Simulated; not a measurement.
The numbers below are computed, except where a source is named.
Question: These are the eigenvalues of the occupied orbitals of an atom or ion with whole-number occupations (hartree). Level of theory: Dirac Kohn-Sham, BLYP, spin-unpolarised, spherical densities, point nucleus (a radial shooting solver on a logarithmic mesh with Libxc functionals).

| orbital | eigenvalue |
|---|---|
| 1s1/2 | -3823.497 |
| 2s1/2 | -702.2272 |
| 2p1/2 | -676.0280 |
| 2p3/2 | -562.9321 |
| 3s1/2 | -174.4211 |
| 3p1/2 | -162.5621 |
| 3p3/2 | -136.8175 |
| 3d3/2 | -117.7867 |
| 3d5/2 | -112.4509 |
| 4s1/2 | -43.05385 |
| 4p1/2 | -37.79373 |
| 4p3/2 | -31.23852 |
| 4d3/2 | -22.78797 |
| 4d5/2 | -21.57115 |
| 4f5/2 | -10.50864 |
| 4f7/2 | -10.20611 |
| 5s1/2 | -9.24039 |
| 5p1/2 | -7.28527 |
| 5p3/2 | -5.84355 |
| 5d3/2 | -3.01122 |
| 5d5/2 | -2.80579 |
| 6s1/2 | -1.59679 |
| 6p1/2 | -1.06484 |
| 6p3/2 | -0.84101 |
| 7s1/2 | -0.30884 |
| 6d3/2 | -0.27259 |

Which element is it, and in what charge state? The configuration may be excited. Open shells, if any, fill j = l - 1/2 first.

Answer: Z = 88, radium, charge +1: Ra+ in [Xe] 4f14 5d10 6s1 6p6 7s1 6d1. The list shows which subshells hold electrons but not how many an open one holds; the 1s level, -3823.5 hartree, gives Z - s = 87.4 by -(Z - s)^2/2, which with screening and relativity narrows Z to a few neighbours, and the depths of the outer levels then fix element, charge and occupations together.

Cost: the run behind this took 0.3 s (wall time) on one thread (processor not recorded).
